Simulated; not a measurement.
K IV, 16 electrons, occupied as [Ne] 3s1 3p(1/2: 2, 3/2: 3) (not the ground configuration). Calculated with a radial shooting solver on a logarithmic mesh with Libxc functionals: Dirac Kohn-Sham, relativistic LDA (MacDonald-Vosko exchange, VWN5 correlation), spin-unpolarised, spherical densities, finite nucleus; Fermi nuclear charge, rms radius 3.4349 fm.

Normalised radial functions P(r) = r R(r) (large component), r in bohr:

| r | 2p1/2 | 3s1/2 |
|---|---|---|
| 0.003336 | 0.0030 | 0.0552 |
| 0.003761 | 0.0037 | 0.0616 |
| 0.00424 | 0.0045 | 0.0687 |
| 0.004743 | 0.0056 | 0.0761 |
| 0.005348 | 0.0069 | 0.0847 |
| 0.006029 | 0.0086 | 0.0941 |
| 0.006744 | 0.0105 | 0.1036 |
| 0.007604 | 0.0131 | 0.1148 |
| 0.008573 | 0.0164 | 0.1268 |
| 0.009666 | 0.0204 | 0.1397 |
| 0.01081 | 0.0250 | 0.1526 |
| 0.01219 | 0.0311 | 0.1671 |
| 0.01374 | 0.0386 | 0.1824 |
| 0.01537 | 0.0473 | 0.1971 |
| 0.01733 | 0.0586 | 0.2131 |
| 0.01954 | 0.0726 | 0.2292 |
| 0.02186 | 0.0885 | 0.2438 |
| 0.02465 | 0.1090 | 0.2586 |
| 0.02779 | 0.1341 | 0.2718 |
| 0.03108 | 0.1621 | 0.2821 |
| 0.03505 | 0.1979 | 0.2900 |
| 0.03951 | 0.2408 | 0.2936 |
| 0.0442 | 0.2878 | 0.2921 |
| 0.04983 | 0.3467 | 0.2840 |
| 0.05618 | 0.4153 | 0.2680 |
| 0.06284 | 0.4885 | 0.2446 |
| 0.07085 | 0.5773 | 0.2094 |
| 0.07989 | 0.6765 | 0.1630 |
| 0.08936 | 0.7782 | 0.1091 |
| 0.1007 | 0.8953 | 0.0402 |
| 0.1136 | 1.0186 | -0.0391 |
| 0.1281 | 1.1445 | -0.1266 |
| 0.1433 | 1.2605 | -0.2126 |
| 0.1615 | 1.3776 | -0.3046 |
| 0.1821 | 1.4809 | -0.3904 |
| 0.2037 | 1.5583 | -0.4584 |
| 0.2297 | 1.6143 | -0.5104 |
| 0.259 | 1.6360 | -0.5328 |
| 0.2896 | 1.6210 | -0.5205 |
| 0.3266 | 1.5648 | -0.4662 |
| 0.3682 | 1.4676 | -0.3668 |
| 0.4118 | 1.3435 | -0.2343 |
| 0.4643 | 1.1816 | -0.0554 |
| 0.5236 | 1.0001 | 0.1512 |
| 0.5856 | 0.8239 | 0.3557 |
| 0.6603 | 0.6399 | 0.5697 |
| 0.7444 | 0.4720 | 0.7592 |
| 0.8327 | 0.3375 | 0.8976 |
| 0.9388 | 0.2216 | 0.9909 |
| 1.059 | 0.1357 | 1.0192 |
| 1.184 | 0.0799 | 0.9872 |
| 1.335 | 0.0417 | 0.8982 |
| 1.505 | 0.0197 | 0.7677 |
| 1.697 | 0.0084 | 0.6151 |
| 1.898 | 0.0034 | 0.4704 |
| 2.14 | 0.0011 | 0.3287 |
| 2.413 | 0.0003 | 0.2121 |
| 2.699 | 0.0001 | 0.1302 |
| 3.043 | 0.0000 | 0.0703 |
| 3.431 | 0.0000 | 0.0341 |
| 3.838 | 0.0000 | 0.0156 |
| 4.327 | 0.0000 | 0.0059 |

2p1/2: eigenvalue -325.25 eV, 0 radial nodes, <r> = 0.349 bohr, 90 % of the charge inside 0.577 bohr. 3s1/2: eigenvalue -72.702 eV, 2 radial nodes at r = 0.107, 0.480 bohr, <r> = 1.20 bohr, 90 % of the charge inside 1.79 bohr.

Cost: the calculation behind this took 0.05 s (wall time) on one thread (processor not recorded).
